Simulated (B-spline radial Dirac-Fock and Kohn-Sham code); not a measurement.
Level of theory: relaxed Dirac-Fock hole states (ΔSCF) with Breit and QED corrections and a finite nucleus; a radial B-spline solver. Correlation and solid-state effects are left out.

Q: An atom or ion in its tabulated ground configuration has these computed binding energies (the last is its least bound level). Which is it?

```csv
level,binding energy (eV)
K,121512.2
L1,25272.0
L2,24443.7
L3,20448.5
N1,3907.9
N3,3424.4
"N4,5",3143.5
```

A: Np⁵³⁺: Z = 93 with 40 electrons, [Kr] 4d4. The hydrogen-like estimate √(E/Ry) = 94.5 for the K level lies 1.5 above Z (screening lowers it, relativity raises it); the outermost level, at 3143.5 eV, points to the charge.

Q: Identify the element and charge state from the binding energies below (tabulated ground configuration; the least bound level is included).

```csv
level,binding energy (eV)
K,111041.2
L2,23276.1
L3,20037.1
M1,8842.2
M2,8522.9
M3,7723.9
"M4,5",7163.7
```

A: Ac⁶³⁺: Z = 89 with 26 electrons, [Ar] 3d8. The hydrogen-like estimate √(E/Ry) = 90.3 for the K level lies 1.3 above Z (screening lowers it, relativity raises it); the outermost level, at 7163.7 eV, points to the charge.

Q: An atom or ion in its tabulated ground configuration has these computed binding energies (the last is its least bound level). Which is it?

```tsv
level	binding energy (eV)
1s	7820.0
2s	1042.1
2p1/2	907.9
2p3/2	893.4
3s	208.0
3p1/2	164.6
3d	99.88
```

A: Co⁵⁺: Z = 27 with 22 electrons, [Ar] 3d4. The hydrogen-like estimate √(E/Ry) = 24.0 for the K level lies 3.0 below Z; the outermost level, at 99.88 eV, points to the charge.

Q: An atom or ion in its tabulated ground configuration has these computed binding energies (the last is its least bound level). Which is it?

```csv
level,binding energy (eV)
2s,5033.2
2p1/2,4700.8
3s,1096.5
3p3/2,908.2
3d3/2,669.6
4d3/2,124.2
4d5/2,122.7
```

A: Te⁶⁺: Z = 52 with 46 electrons, [Kr] 4d10.
